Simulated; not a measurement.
The numbers below are computed, except where a source is named.
Zn IV, 27 electrons, occupied as [Ar] 3d9. Level of theory: Dirac Kohn-Sham, PBE, spin-unpolarised, spherical densities, point nucleus; open shells fill j = l - 1/2 first (a radial shooting solver on a logarithmic mesh with Libxc functionals).

Normalised radial functions P(r) = r R(r) (large component), r in bohr:

| r | 2p1/2 | 2p3/2 | 3d3/2 |
|---|---|---|---|
| 0.002403 | 0.0072 | 0.0045 | 0.0000 |
| 0.003444 | 0.0130 | 0.0091 | 0.0000 |
| 0.004897 | 0.0236 | 0.0180 | 0.0000 |
| 0.007019 | 0.0437 | 0.0356 | 0.0001 |
| 0.01006 | 0.0814 | 0.0697 | 0.0003 |
| 0.01442 | 0.1503 | 0.1337 | 0.0009 |
| 0.0205 | 0.2691 | 0.2461 | 0.0024 |
| 0.02939 | 0.4733 | 0.4425 | 0.0064 |
| 0.04212 | 0.7926 | 0.7540 | 0.0166 |
| 0.06038 | 1.2355 | 1.1923 | 0.0409 |
| 0.08585 | 1.7291 | 1.6888 | 0.0934 |
| 0.1231 | 2.1215 | 2.0957 | 0.2006 |
| 0.1764 | 2.1425 | 2.1408 | 0.3871 |
| 0.2528 | 1.6567 | 1.6762 | 0.6516 |
| 0.3595 | 0.9073 | 0.9313 | 0.9217 |
| 0.5152 | 0.3022 | 0.3159 | 1.0808 |
| 0.7385 | 0.0517 | 0.0554 | 1.0140 |
| 1.059 | 0.0036 | 0.0040 | 0.7565 |
| 1.505 | 0.0001 | 0.0001 | 0.4448 |
| 2.157 | 0.0000 | 0.0000 | 0.1857 |
| 3.092 | 0.0000 | 0.0000 | 0.0469 |

2p1/2: eigenvalue -1062.2 eV, 0 radial nodes, <r> = 0.196 bohr, 90 % of the charge inside 0.321 bohr. 2p3/2: eigenvalue -1038.3 eV, 0 radial nodes, <r> = 0.199 bohr, 90 % of the charge inside 0.326 bohr. 3d3/2: eigenvalue -50.937 eV, 0 radial nodes, <r> = 0.817 bohr, 90 % of the charge inside 1.39 bohr.

The run behind this took 0.09 s of wall time on one thread (processor not recorded).
